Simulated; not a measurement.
Question: The astatine ion At12+, [Xe] 4f14 5d5. Calculated with a radial shooting solver on a logarithmic mesh with Libxc functionals: non-relativistic Kohn-Sham, exchange-only B88, spin-polarised, spherical densities, point nucleus. Every spin shell is full or empty, so the densities are truly spherical. Functionals are evaluated on that one density, not self-consistently. Rank these exchange functionals by their error against the exact value of the orbitals, and give that value: LDA, PW91, PW86, OPTX, AM05, SOGGA, EV93, TASK.

Answer: Exact: -373.384 hartree. From best to worst, with 100 (|E| - |E exact|)/|E exact| (equal figures are ties): PW91 0.00, PW86 -0.44, EV93 -0.52, TASK -1.77, SOGGA -1.82, OPTX +1.93, AM05 -3.58, LDA -3.79.

Time and hardware: the calculation behind this took 0.22 s of wall time on one thread (processor not recorded).
